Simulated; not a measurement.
Species: No IV. Configuration: [Rn] 5f13.

Method: Dirac Kohn-Sham, Slater X-alpha with alpha = 0.825, spin-unpolarised, spherical densities, finite nucleus; open shells are shared between the two j in proportion to 2j + 1; Fermi nuclear charge, rms radius 5.9 fm (estimated from 0.836 A^(1/3) + 0.57 fm); computed with a radial shooting solver on a logarithmic mesh with Libxc functionals.

Energy parts (hartree):
part                   energy
total             -36860.9204
kinetic            48138.1564
electron-nucleus  -97778.2080
Hartree            13466.4788
exchange            -687.3476

Orbitals (lengths in bohr, moments of r in powers of bohr):
orbital	occ.	eigenvalue (hartree)	<1/r>	<r^2>	<r>	<r^4>
1s1/2	2	-5501.389	149.4	0.0001929	0.01162	1.107e-07
2s1/2	2	-1072.804	38.83	0.002785	0.04780	0.00001413
2p1/2	2	-1041.027	38.98	0.001860	0.03799	7.735e-06
2p3/2	4	-801.7816	25.74	0.003012	0.04968	0.00001789
3s1/2	2	-280.6336	13.93	0.01811	0.1252	0.0005014
3p1/2	2	-265.4940	13.88	0.01603	0.1166	0.0004139
3p3/2	4	-208.8300	10.36	0.02202	0.1375	0.0007592
3d3/2	4	-184.8008	10.27	0.01628	0.1178	0.0004664
3d5/2	6	-174.0633	9.642	0.01784	0.1237	0.0005500
4s1/2	2	-76.53600	5.981	0.08218	0.2695	0.009660
4p1/2	2	-69.36918	5.884	0.08064	0.2658	0.009520
4p3/2	4	-53.80617	4.676	0.1059	0.3052	0.01623
4d3/2	4	-42.44358	4.508	0.1023	0.2981	0.01599
4d5/2	6	-39.70549	4.287	0.1099	0.3092	0.01836
4f5/2	6	-24.70030	4.057	0.09797	0.2906	0.01652
4f7/2	8	-23.92695	3.974	0.1014	0.2959	0.01763
5s1/2	2	-18.65298	2.733	0.3313	0.5441	0.1532
5p1/2	2	-15.62705	2.625	0.3505	0.5583	0.1743
5p3/2	4	-11.49751	2.155	0.4611	0.6407	0.3024
5d3/2	4	-7.05036	1.939	0.5496	0.6955	0.4519
5d5/2	6	-6.44084	1.848	0.5943	0.7233	0.5299
5f5/2	5.57143	-1.49996	1.360	1.140	0.9737	2.552
5f7/2	7.42857	-1.40530	1.320	1.214	1.003	2.933
6s1/2	2	-3.53337	1.143	1.575	1.187	3.551
6p1/2	2	-2.60023	1.025	1.916	1.306	5.411
6p3/2	4	-1.92845	0.8281	2.723	1.558	10.96

The highest occupied level is 5f7/2 at -38.240 eV. For comparison, the ionisation energy in NIST's Atomic Spectra Database is 41.5 eV (semi-empirical). In exact Kohn-Sham theory the highest level is minus the ionisation energy, but local and semilocal functionals leave it too shallow, through self-interaction and a potential that decays too fast; potentials with the right tail come closer. Summed over all electrons, <r^2> = 45.78 bohr^2, which gives a Langevin (diamagnetic) susceptibility term of -36.3 x 10^-6 cm^3/mol. The density falls to 0.001 e/bohr^3 at r = 3.20 bohr. The electron density at the nucleus is 1.447e+07 e/bohr^3.

Beside tabulated values, note that spin-unpolarised runs miss the spin-polarisation part of the exchange energy of open shells.

Time and hardware: the run behind this took 0.25 s on one thread (processor not recorded).
